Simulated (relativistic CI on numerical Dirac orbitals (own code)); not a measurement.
# Level scheme of Md XLIX

Method of calculation: Dirac-Coulomb-Breit CI, orbitals from a KLI potential per configuration, model QED (radiative potential, 1s self-energy scaled to tabulated hydrogen-like ionisation energies), unscaled Slater integrals (own radial code, finite nucleus).

Configurations in the expansion (outside the closed core [Ar] 3d10 4p6 4d10): 4s2 4f7, 4s2 4f6 5s, 4s2 4f5 5s2, 4s 4f8, 4f9, 4f7 5s2. Levels of other configurations are missing.

The lowest level is 4s2 4f7 4D°_7/2, with 21 % of that term; Hund's rules for 4s2 4f7 give 8S° with J = 7/2, of which the calculation keeps J, while another term leads.

| No. | Configuration | Term | J | E (cm⁻¹) | % | Landé g | jj configuration (%) |
| --- | --- | --- | --- | --- | --- | --- | --- |
| 1 | 4s2 4f7 | 4D° | 7/2 | 0 | 21 | 1.324 | 4f7/2 (87) |
| 2 | 4s2 4f7 | 8S° | 7/2 | 123474 | 24 | 1.297 | 4f5/2^5 4f7/2^2 (75) |
| 3 | 4s2 4f7 | 4D° | 5/2 | 181460 | 20 | 1.238 | 4f5/2^5 4f7/2^2 (93) |
| 4 | 4s2 4f7 | 4H° | 9/2 | 181770 | 23 | 1.129 | 4f5/2^5 4f7/2^2 (97) |
| 5 | 4s2 4f7 | 4K° | 17/2 | 194822 | 30 | 1.089 | 4f5/2^5 4f7/2^2 (95) |
| 6 | 4s2 4f7 | 4D° | 7/2 | 213632 | 14 | 1.169 | 4f5/2^5 4f7/2^2 (82) |
| 7 | 4s2 4f7 | 2H° | 11/2 | 215371 | 18 | 1.083 | 4f5/2^5 4f7/2^2 (92) |
| 8 | 4s2 4f7 | 2I° | 13/2 | 222291 | 22 | 1.073 | 4f5/2^5 4f7/2^2 (93) |
| 9 | 4s2 4f7 | 6P° | 3/2 | 227155 | 21 | 1.722 | 4f5/2^5 4f7/2^2 (80) |
| 10 | 4s2 4f7 | 2G° | 9/2 | 235828 | 16 | 1.122 | 4f5/2^5 4f7/2^2 (92) |
| 11 | 4s2 4f7 | 4K° | 15/2 | 243954 | 21 | 1.108 | 4f5/2^5 4f7/2^2 (86) |
| 12 | 4s2 4f7 | 4H° | 11/2 | 265682 | 20 | 1.146 | 4f5/2^5 4f7/2^2 (88) |
| 13 | 4s2 4f7 | 4D° | 5/2 | 268228 | 20 | 1.094 | 4f5/2^5 4f7/2^2 (82) |
| 14 | 4s2 4f7 | 4H° | 13/2 | 282759 | 20 | 1.120 | 4f5/2^5 4f7/2^2 (89) |
| 15 | 4s2 4f7 | 4F° | 7/2 | 284631 | 17 | 1.187 | 4f5/2^5 4f7/2^2 (48) |
| 16 | 4s2 4f7 | 2F° | 7/2 | 297833 | 19 | 1.132 | 4f5/2^5 4f7/2^2 (61) |
| 17 | 4s2 4f7 | 4D° | 3/2 | 299167 | 31 | 0.866 | 4f5/2^5 4f7/2^2 (76) |
| 18 | 4s2 4f7 | 4D° | 1/2 | 319951 | 59 | 0.267 | 4f5/2^5 4f7/2^2 (77) |
| 19 | 4s2 4f7 | 4G° | 9/2 | 322956 | 22 | 1.058 | 4f5/2^5 4f7/2^2 (71) |
| 20 | 4s2 4f7 | 6D° | 9/2 | 333495 | 23 | 1.158 | 4f5/2^4 4f7/2^3 (84) |
| 21 | 4s2 4f7 | 6I° | 17/2 | 342149 | 35 | 1.068 | 4f5/2^4 4f7/2^3 (93) |
| 22 | 4s2 4f7 | 6P° | 5/2 | 349990 | 36 | 1.277 | 4f5/2^4 4f7/2^3 (82) |
| 23 | 4s2 4f7 | 6I° | 11/2 | 352326 | 38 | 1.111 | 4f5/2^4 4f7/2^3 (90) |
| 24 | 4s2 4f7 | 6D° | 7/2 | 360051 | 27 | 1.091 | 4f5/2^4 4f7/2^3 (84) |
| 25 | 4s2 4f7 | 6I° | 13/2 | 364030 | 41 | 1.098 | 4f5/2^4 4f7/2^3 (85) |
| 26 | 4s2 4f7 | 6I° | 15/2 | 364472 | 34 | 1.109 | 4f5/2^4 4f7/2^3 (82) |
| 27 | 4s2 4f7 | 2F° | 5/2 | 368717 | 34 | 0.856 | 4f5/2^5 4f7/2^2 (54) |
| 28 | 4s2 4f7 | 6D° | 3/2 | 375123 | 17 | 1.307 | 4f5/2^4 4f7/2^3 (91) |
| 29 | 4s2 4f7 | 2O° | 23/2 | 375913 | 43 | 1.048 | 4f5/2^4 4f7/2^3 (99) |
| 30 | 4s2 4f7 | 4N° | 19/2 | 376800 | 32 | 1.045 | 4f5/2^4 4f7/2^3 (99) |

Energies count from the lowest computed level; ° marks odd parity. Filled j subshells are mostly left out of the jj labels.

The mean weight of the leading LS term, summed over parents, in these 30 levels is 27 %, and that of the leading jj configuration (from the same eigenvectors) 84 %, so jj coupling describes them better and the LS labels are nominal.

At this charge energies of transitions that change n are usually good to better than 1 %, and those within a shell (Δn = 0) to a few per cent.

LS names give the leading component of a level, which can be under half, so a name can repeat, a term be missing and a line seem to break the LS rules.

The run behind this took 0.68 s of wall time on one thread (processor not recorded).
